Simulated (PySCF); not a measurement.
Species: C8H13N.
Atom-mapped SMILES: `[CH2:1]=[CH:2][CH2:3][N:4]=[C:5]1[CH2:6][CH2:7][CH2:8][CH2:9]1`

Structure used (GFN2-xTB), in Å, numbered top down from 1:
```
atom  x, y, z in Å
C1     3.961    0.050   -1.139
C2     3.095    0.379   -0.201
C3     1.666    0.751   -0.456
N4     0.843    0.227    0.603
C5    -0.385    0.013    0.453
C6    -1.235   -0.517    1.575
C7    -2.532   -0.957    0.897
C8    -2.681    0.029   -0.261
C9    -1.253    0.210   -0.772
H10    3.687    0.022   -2.182
H11    4.983   -0.199   -0.911
H12    3.376    0.398    0.842
H13    1.352    0.419   -1.455
H14    1.585    1.848   -0.431
H15   -1.426    0.295    2.280
H16   -0.729   -1.314    2.117
H17   -2.423   -1.971    0.508
H18   -3.385   -0.938    1.573
H19   -3.062    0.981    0.115
H20   -3.362   -0.330   -1.033
H21   -1.000   -0.561   -1.506
H22   -1.086    1.184   -1.234
```

Probes without a nucleus sit at each ring's centroid and 1 Å off its mean plane on both sides; NICS is minus the shielding there, NICSzz its component along the normal. Level: GIAO PBE0/pcSseg-1 (PySCF, non-relativistic, gas phase) on the GFN2-xTB geometry, one conformer.

Ring bond lengths (Å), with Mayer bond orders in brackets: C5–C6 1.505 (1.01), C6–C7 1.528 (1.02), C7–C8 1.529 (1.03), C8–C9 1.528 (1.02), C9–C5 1.514 (0.97).

Problem. Give the NICS values of each ring in ppm.

Solution. 
| ring | type | NICS(0) | NICS(1), two faces | NICS(1)zz, two faces | rms pucker (Å) | centre to ring atoms, mean (Å) |
| --- | --- | --- | --- | --- | --- | --- |
| C5–C6–C7–C8–C9 | 5-membered carbocycle; formal bonds all single | -1.5 | -3.1 / -3.2 | -2.8 / -3.0 | 0.17 | 1.28 |

Problem. What do they say, and how far can they be read as aromaticity?

Solution. 
- C5–C6–C7–C8–C9: mean NICS(1)zz -2.9 ppm, near zero. C6, C7, C8, C9 have four or more neighbours, so the value isn't read as a sign of a π ring current.

Problem. What is the mean of the two in-plane components of NICS at the second NICS(1) probe listed for ring C5–C6–C7–C8–C9, 1 Å off the ring?

Solution. The isotropic value is a third of the trace: (3 × -3.2 − (-3.0))/2 = -3.3 ppm.

Problem. What are the shieldings of the ring atoms and their hydrogens in the same run (means over atoms taken as equivalent)?

Solution. 
| atoms | environment | σ isotropic (ppm) |
| --- | --- | --- |
| C5 | imine carbon | 5.5 |
| C6 | ring CH2 carbon | 146.7 |
| C7 | ring CH2 carbon | 159.2 |
| C8 | ring CH2 carbon | 157.9 |
| C9 | ring CH2 carbon | 155.7 |
| H15 (×2) | methylene hydrogen | 29.28 |
| H17 (×2) | methylene hydrogen | 30.00 |
| H19 (×2) | methylene hydrogen | 29.86 |
| H21 (×2) | methylene hydrogen | 29.63 |

Hardware: an Arm Neoverse V1 with one thread, no GPU, shared host. Cost: 42 s of wall time, 0.89 GiB resident at most. This is the whole shielding run at PBE0/pcSseg-1, SCF included.
